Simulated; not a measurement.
Db, 105 electrons, occupied as [Rn] 5f14 6d3 7s1.5 7d0.5 (fractional occupations, a model configuration). Method: scalar-relativistic Kohn-Sham, LDA (Slater exchange, Perdew-Wang correlation), spin-polarised, spherical densities, finite nucleus; open shells are filled with parallel spins first (spin-orbit coupling, left out, can overturn this in heavy ions); Fermi nuclear charge, rms radius 5.96 fm (estimated from 0.836 A^(1/3) + 0.57 fm); computed with a radial shooting solver on a logarithmic mesh with Libxc functionals.

Normalised radial functions P(r) = r R(r), r in bohr:

r,6d up,7d up
0.001715,0.0001,0.0000
0.002955,0.0002,0.0000
0.005132,0.0010,0.0001
0.008842,0.0039,0.0004
0.01536,0.0144,0.0014
0.02667,0.0462,0.0044
0.04595,0.1098,0.0104
0.0798,0.1425,0.0135
0.1375,-0.0302,-0.0029
0.2388,-0.1938,-0.0184
0.4114,0.1805,0.0172
0.7145,0.1574,0.0145
1.231,-0.5050,-0.0480
2.138,-0.6734,-0.0512
3.683,-0.3553,0.0249
6.397,-0.0715,0.1382
11.02,-0.0040,0.2631
19.14,0.0000,0.2172
32.98,0.0000,0.0284

6d up: eigenvalue -6.024 eV, 3 radial nodes at r = 0.129, 0.335, 0.819 bohr, <r> = 2.41 bohr, 90 % of the charge inside 3.77 bohr. 7d up: eigenvalue -0.473 eV, 4 radial nodes at r = 0.129, 0.334, 0.815, 3.21 bohr, <r> = 14.9 bohr, 90 % of the charge inside 21.5 bohr.

Cost: the calculation behind this took 0.33 s of wall time on one thread (processor not recorded).
